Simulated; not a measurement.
Consider the ligand exchange at the Si–N bond: `[SiH3]N[SiH](Cl)Cl` + `C[O][Ga]([OH])[SH]` → `C[O][Ga]([SH])[O][SiH3]` + `N[SiH](Cl)Cl`.

Gas-phase electronic energies from the program, PBE0-D4/def2-TZVP geometries. CCSD(T)/CBS is the MP2 limit (def2-TZVPP, def2-QZVPP) plus CCSD(T) − MP2 in def2-TZVPP, frozen cores. DFT in def2-TZVPP. B3LYP here is the variant with VWN-RPA as its local correlation; programs differ in this. For Ga outer-core shells are correlated without core-valence functions, which leaves a few kJ/mol of doubt a bond. Scalar relativity is left out up to krypton. Each species was taken in one conformer, which may not be the lowest.

`[SiH3]N[SiH](Cl)Cl`:

```xyz
10

Si   -0.726   -0.653   -1.296
N     0.087   -0.558    0.234
Si    0.565    0.834    1.078
Cl    0.142    0.629    3.068
Cl    2.581    1.179    0.948
H     0.142   -1.259   -2.339
H    -1.074    0.737   -1.681
H    -1.958   -1.476   -1.185
H     0.377   -1.438    0.641
H    -0.137    2.006    0.532
```

`C[O][Ga]([OH])[SH]`:

```xyz
10

C    -0.332    1.212    1.380
O     0.254    1.036    0.114
Ga    0.230   -0.503   -0.766
O     1.007   -0.550   -2.362
S    -0.705   -2.295    0.063
H    -1.186    1.894    1.309
H    -0.687    0.276    1.831
H     0.401    1.653    2.064
H     1.384    0.297   -2.614
H    -0.366   -3.020   -1.018
```

`C[O][Ga]([SH])[O][SiH3]`:

Z-matrix (Å, degrees):
```
C
O 1 1.409
H 1 1.096 2 111.4
H 1 1.097 2 113.1 3 121.9
H 1 1.094 2 108.4 3 -118.8
Ga 2 1.773 1 123.3 3 -84.6
O 6 1.771 2 120.6 1 -1.9
S 6 2.172 2 120.1 1 178.8
Si 7 1.630 6 143.1 2 6.4
H 8 1.345 6 91.7 2 -0.4
H 9 1.490 7 111.1 6 50.5
H 9 1.490 7 110.9 6 -69.6
H 9 1.485 7 108.9 6 170.5
```

`N[SiH](Cl)Cl`:

```xyz
7

N     0.223   -1.021   -0.383
Si   -0.300    0.495    0.157
Cl   -0.527    0.381    2.182
Cl    0.997    2.047   -0.215
H     0.932   -1.528    0.122
H     0.245   -1.226   -1.369
H    -1.571    0.852   -0.495
```

```csv
level,ΔE (kJ/mol),difference from CCSD(T)/CBS
r2SCAN-D4,-45.6,-0.9
B3LYP-D4,-47.5,-2.8
ωB97M-V,-45.1,-0.4
PBE0,-42.0,2.7
B3LYP,-47.6,-2.9
MP2/def2-TZVPP,-44.4,0.3
CCSD/def2-TZVPP,-47.6,-2.9
CCSD(T)/def2-TZVPP,-45.6,-0.9
HF/def2-QZVPP,-60.6,-15.9
MP2/CBS(def2),-43.4,1.3
CCSD(T)/CBS,-44.7,0
```

Largest T1 diagnostic among the species: 0.014.

In def2-TZVPP, CCSD(T) changes the Hartree–Fock value by +14.3 kJ/mol (the triples alone add +2.0 kJ/mol) and MP2 changes it by +15.5 kJ/mol. From PBE to PBE0 (25 % exact exchange), in def2-TZVPP and without D4, ΔE moves by −3.8 kJ/mol.

CCSD(T)/CBS has its own doubt, a few kJ/mol and more with outer-core shells, so smaller differences from it don't rank the levels.

Wall times of runs on species here (7 to 13 atoms): PBE0-D4/def2-TZVPP single point (4 runs), 2.8 to 6 s each on 2 to 4 threads, plus one NVIDIA H100 GPU for one of the runs; B3LYP-D4/def2-TZVPP single point (4 runs), 3.9 to 8 s each on 2 to 4 threads, plus one NVIDIA H100 GPU for one of the runs; B97M-V/def2-TZVPP single point (2 runs), 6.5 to 11 s each on 2 to 4 threads; MP2/def2-QZVPP single point (4 runs), 8 to 25 s each on 2 to 4 threads, plus one NVIDIA H100 GPU for 2 of the runs; wB97M-V/def2-TZVPP single point (4 runs), 7 to 16 s each on 2 to 4 threads, plus one NVIDIA H100 GPU for one of the runs; PBE0-D4/def2-TZVP vibrational analysis (2 runs), 90 s to 2.9 min each on 2 to 4 threads. They ran on AMD EPYC 7R13 or Arm Neoverse V1 (where recorded). Some hosts and some GPUs were shared with other jobs. The program was a development build.
